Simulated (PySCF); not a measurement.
# Finite-field polarisability of Au²⁺ (gold, charge +2)

[Xe] 4f14 5d9, 2D determinant. All numbers are calculated (PySCF 2.14, scalar relativity by spin-free X2C-1e, in ANO-RCC-VTZP). Frozen: [Xe] 4f14. Energy changes in a uniform field (μhartree):

```
axis  F (au)        HF       MP2      CCSD   CCSD(T)
   x  0.0052  -101.666  -105.720  -105.519  -106.315
   x  0.0104  -406.749  -423.011  -422.198  -425.385
   z   0.005   -99.231  -103.023  -102.650  -103.430
   z    0.01  -396.998  -412.175  -410.679  -413.805
```

By symmetry the remaining axis equals x.

(1) Derive α along x at CCSD(T) from the two fields.

(2) And the mean polarisability at each level?

Spin-orbit coupling, absent here, splits the open shell strongly.

The basis has no added diffuse functions, which lowers α.

Answers

(1) With ΔE = −αF²/2 − γF⁴/24, α = −(16 ΔE(F) − ΔE(2F))/(6F²) = 7.863 bohr³.

(2) The components xx, yy, zz at CCSD(T) are 7.863, 7.863, 8.274, the third axis being equal by symmetry to one of the two computed. Means: HF 7.659, MP2 7.960, CCSD 7.940, CCSD(T) 8.000 bohr³.
